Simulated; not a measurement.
A set of 12 reactions (hydrogenolysis), with CCSD(T)/CBS values in kJ/mol:

```csv
reaction,ΔE
`C[CH2][Al]([CH3])[OH]` + H₂ → `C[CH2][AlH][CH3]` + H₂O,125.7
`F[Si]1(Cl)CO1` + H₂ → `F[SiH]1CO1` + HCl,74.6
`C[S][SnH]([Cl])[Cl]` + H₂ → `[Cl][SnH2][Cl]` + CH₃SH,53.9
`CB/C=C/[SiH3]` + H₂ → `B/C=C/[SiH3]` + CH₄,-19.5
`CBB(C)F` + H₂ → `CBBF` + CH₄,-13.1
`C[CH](F)[GaH][NH2]` + H₂ → `C[CH2][GaH][NH2]` + H–F,-114.9
`N=C[SiH2]CBr` + H₂ → `C[SiH2]C=N` + HBr,-79.8
`BOB[SiH2][AlH2]` + H₂ → `BOB` + `[AlH2][SiH3]`,-29.1
`[SeH][CH]1[CH2][GeH2]1` + H₂ → `[CH2]1[CH2][GeH2]1` + H₂Se,-58.2
`[CH3][AlH][C](=O)S` + H₂ → `[CH3][AlH][CH]=O` + H₂S,4.5
`BB1CO1` + H₂ → `B1CO1` + BH₃,-16.6
`C[O][MgH]` + H₂ → `[MgH2]` + CH₃OH,108.9
```

Program: an electronic-structure code. Geometries: PBE0-D4/def2-TZVP. ΔE: electronic, gas phase. CCSD(T)/CBS is the MP2 limit (def2-TZVPP, def2-QZVPP) plus CCSD(T) − MP2 in def2-TZVPP, frozen cores. This one scheme is used for every species. Double bonds are as drawn, so ΔE can hold a change between cis and trans. Functionals use def2-TZVPP. B3LYP here is the variant with VWN-RPA as its local correlation; programs differ in this. def2 core potentials past Kr. For Br, Ga, Ge, Mg, Se, Sn outer-core shells are correlated without core-valence functions, which leaves a few kJ/mol of doubt a bond. Scalar relativity is left out up to krypton. One conformer a species, not always the lowest.

Q: Give the mean, mean absolute and largest difference (level minus CCSD(T)/CBS, kJ/mol) for: PBE-D4, r2SCAN-D4, PBE0-D4, B3LYP-D4, ωB97M-V, B2PLYP, PBE0, B3LYP, SCS-MP2/def2-TZVPP, HF/def2-QZVPP, MP2/def2-QZVPP, HF/CBS(def2), MP2/CBS(def2), CCSD/CBS(def2). (Estimate.)

A: Computed: 
```tsv
level	mean	mean absolute	largest
PBE-D4	7.3	9.7	29.1
r2SCAN-D4	6.7	8.5	20.2
PBE0-D4	0.4	6.5	-15.4
B3LYP-D4	1.8	4.7	16.3
ωB97M-V	-1.4	4.0	12.4
B2PLYP	-3.3	5.3	-12.2
PBE0	-4.1	8.1	-16.7
B3LYP	-6.4	9.0	-20.7
SCS-MP2/def2-TZVPP	-3.1	4.4	-13.0
HF/def2-QZVPP	-24.0	24.6	-43.1
MP2/def2-QZVPP	4.2	6.1	10.2
HF/CBS(def2)	-24.0	24.6	-43.2
MP2/CBS(def2)	5.4	7.0	13.6
CCSD/CBS(def2)	-5.1	5.1	-11.2
```

The largest T1 diagnostic in the set is 0.017, for `BOB[SiH2][AlH2]` (customary mark 0.02).

CCSD(T)/CBS is a level of theory with its own doubt, and the functionals carry their triple-zeta basis error, so these figures describe this set and don't rank the functionals.

Wall times of runs on species here (2 to 14 atoms): PBE-D4/def2-TZVPP single point (36 runs), 0.1 to 4.2 s each on 2 to 4 threads; B3LYP-D4/def2-TZVPP single point (36 runs), 0.1 to 10 s each on 2 to 4 threads; B97M-V/def2-TZVPP single point (30 runs), 0.15 to 14 s each on 2 to 4 threads; wB97M-V/def2-TZVPP single point (36 runs), 0.15 to 20 s each on 2 to 4 threads; MP2/def2-QZVPP single point (22 runs), 5.5 to 55 s each on 2 to 4 threads, plus one NVIDIA H100 GPU for one of the runs; PBE0-D4/def2-TZVP vibrational analysis (29 runs), 0.15 s to 3.2 min each on 2 to 4 threads. They ran on various AMD EPYC, Arm Neoverse and Intel Xeon processors (where recorded). Some hosts and some GPUs were shared, so the times are rough. The program was a development build.
